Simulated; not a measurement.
Consider the formal exchange of groups at a Ga–S bond: `C[NH][GaH][SH]` + `CCC=S` → `C[NH][GaH2]` + `S=CCCS`.

Calculated with an electronic-structure code (gas phase, PBE0-D4/def2-TZVP geometries, no zero-point term in ΔE). CBS: MP2 limit from def2 TZ/QZ plus the TZ coupled-cluster correction, frozen cores. Functionals use def2-TZVPP. B3LYP here is the variant with VWN-RPA as its local correlation; programs differ in this. For Ga outer-core shells are correlated without core-valence functions, which leaves a few kJ/mol of doubt a bond. Scalar relativity is left out up to krypton. One conformer a species, not always the lowest.

```csv
level,ΔE (kJ/mol),difference from CCSD(T)/CBS
PBE-D4,140.6,-5.8
PBE,143.1,-3.3
PBE0,147.4,1.0
B3LYP,147.7,1.3
HF/def2-TZVPP,157.0,10.6
MP2/def2-TZVPP,147.5,1.1
SCS-MP2/def2-TZVPP,145.6,-0.8
CCSD/def2-TZVPP,147.3,0.9
HF/CBS(def2),155.7,9.3
MP2/CBS(def2),148.4,2.0
CCSD(T)/CBS,146.4,0
```

Largest T1 diagnostic among the species: 0.015.

In def2-TZVPP, CCSD(T) changes the Hartree–Fock value by −11.6 kJ/mol (the triples alone add −1.8 kJ/mol) and MP2 changes it by −9.5 kJ/mol. The D4 term adds −4.0 kJ/mol with B3LYP and −2.2 kJ/mol with PBE0; it sums over pairs of atoms, weighted by their polarisabilities, and B3LYP, whose exchange is more repulsive, gets the larger term. From PBE to PBE0 (25 % exact exchange), in def2-TZVPP and without D4, ΔE moves by +4.3 kJ/mol.

CCSD(T)/CBS has its own doubt, a few kJ/mol and more with outer-core shells, so smaller differences from it don't rank the levels.

Wall times of runs on species here (9 to 11 atoms): PBE-D4/def2-TZVPP single point (4 runs), 1.6 to 2.6 s each; PBE0-D4/def2-TZVPP single point (4 runs), 1.9 to 3.4 s each; CCSD(T)/def2-TZVPP single point (4 runs), 46 s to 2.2 min each; PBE0-D4/def2-TZVP vibrational analysis (3 runs), 68 s to 2.7 min each. They ran on 2 to 4 threads of various AMD EPYC, Arm Neoverse and Intel Xeon processors (where recorded). Some hosts were shared with other jobs. The program was a development build.
